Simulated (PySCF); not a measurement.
Al(H)(Cl)2(HOMe) (CH5AlCl2O), SMILES OC.[Cl][AlH][Cl] (of its parts, which are bonded in the computed structure), neutral, multiplicity 1. Atoms are numbered in the order given.

```xyz
10

Al     0.5510    -0.5801    -0.1137
H      1.5154    -1.4218    -1.0211
Cl     1.3618     0.4545     1.5902
Cl    -1.4518    -1.2909     0.1341
C     -0.9238     1.3751    -1.9184
O      0.2018     1.1042    -1.0581
H     -1.8614     1.3430    -1.3465
H     -0.9360     0.5871    -2.6806
H     -0.7799     2.3516    -2.4002
H      0.3567     1.8155    -0.4114
```

The structure is a stationary point at B3LYP-D3(BJ)/def2-SVP. The structure was generated by enumeration; whether it is a known compound was not checked.

Computed with PBE0/pcSseg-1 in PySCF.

GIAO shieldings, no solvent; atoms listed in one row are averaged. δ = σ(ref) − σ: ¹H against TMS (σ = 31.56 ppm); ³⁵Cl against HCl (σ = 945.9 ppm); ¹³C against TMS (σ = 186.3 ppm); ¹⁷O against H2O (σ = 334.2 ppm), references at their B3LYP-D3(BJ)/def2-TZVP geometries, non-relativistic (without spin–orbit terms, shifts of atoms bonded to Cl or Br come out too high).

Q: Estimate the chemical shifts. (An estimate is asked for; the answer gives what the named calculation found.)

A: 
| nucleus | atoms | count | δ (ppm) |
|---|---|---|---|
| ¹H | H2 | 1 | 4.43 |
| ¹H | H7, H8, H9 | 3 | 4.18 |
| ¹H | H10 | 1 | 2.60 |
| ³⁵Cl | Cl3 | 1 | 4.3 |
| ³⁵Cl | Cl4 | 1 | -5.9 |
| ¹³C | C5 | 1 | 58.0 |
| ¹⁷O | O6 | 1 | 38.4 |
